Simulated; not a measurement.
Relative stability

The two ends of one reaction step of C₂H₈OZn, closed shell (PBE0-D4/def2-TZVP).

A:

| atom | x (Å) | y (Å) | z (Å) |
| --- | --- | --- | --- |
| Zn1 | -0.7569 | -0.2567 | -1.0575 |
| C2 | 0.9016 | 1.2970 | 1.2951 |
| C3 | -0.3054 | -2.0375 | -0.4973 |
| H4 | 0.3684 | 1.8524 | 0.5220 |
| O5 | -1.1289 | 1.4270 | -1.5147 |
| H6 | 1.6016 | 0.5943 | 0.8406 |
| H7 | 1.4587 | 1.9960 | 1.9187 |
| H8 | 0.1924 | 0.7519 | 1.9190 |
| H9 | 0.7032 | -2.2987 | -0.8244 |
| H10 | -1.0006 | -2.7690 | -0.9140 |
| H11 | -0.3422 | -2.1107 | 0.5917 |
| H12 | -1.6919 | 1.5539 | -2.2791 |

B:

```
12
angstrom
Zn 0.1402 -0.3452 0.3973
C 0.9002 1.0337 1.5607
C -0.4597 -1.9540 -0.5428
H -0.3365 2.0574 -1.2657
O -0.7745 1.2044 -1.2065
H 1.6962 1.5864 1.0508
H 0.1340 1.7574 1.8560
H 1.3298 0.6176 2.4753
H 0.0204 -2.0413 -1.5232
H -1.5414 -1.9259 -0.7076
H -0.2347 -2.8691 0.0106
H -0.8739 0.8787 -2.1048
```

Basis: def2-TZVPP; cores frozen in the correlated methods. The 3s and 3p shells of Cu and Zn are frozen; filled d shells are correlated. B3LYP uses VWN-RPA correlation.

Task: Which structure is lower at CCSD(T), and by how much? (An estimate is asked for; the value comes from the calculation.)

Result: The calculation gives: A, by 51.3 kJ/mol (electronic energy, against the other). By their contacts, A is a complex of CH₄OZn ([CH3][Zn][OH]) + CH₄ and B is a complex of C₂H₆Zn ([CH3][Zn][CH3]) + H₂O.

All methods give the same order:

```csv
method,E(B) − E(A) (kJ/mol)
SPW92,40.8
PBE-D4,52.2
BLYP-D4,62.2
r2SCAN-D4,54.3
B97M-V,58.5
PBE0-D4,48.0
B3LYP-D4,57.9
r2SCAN0-D4,49.7
BHLYP-D4,55.4
CAM-B3LYP-D4,56.8
wB97X-V,53.6
wB97M-V,47.7
B2PLYP,58.6
PBE-QIDH,48.8
RPA on PBE,53.9
HF,61.8
MP2,52.9
CCSD,52.4
CCSD(T),51.3
```

T1 diagnostic: at most 0.015.

Labels in which every atom is bracketed show which atoms are joined, not bond orders.

For scale, one of the runs: CCSD(T)/def2-TZVPP, 269 basis functions, launched by `dft run in.yaml --threads 8 --pin off --events-out ev --progress --plain --max-ram 19148MiB`. Hardware: 8 CPU threads of an Arm Neoverse V1, shared host. Wall time 2.3 min; peak host memory 7 GiB.
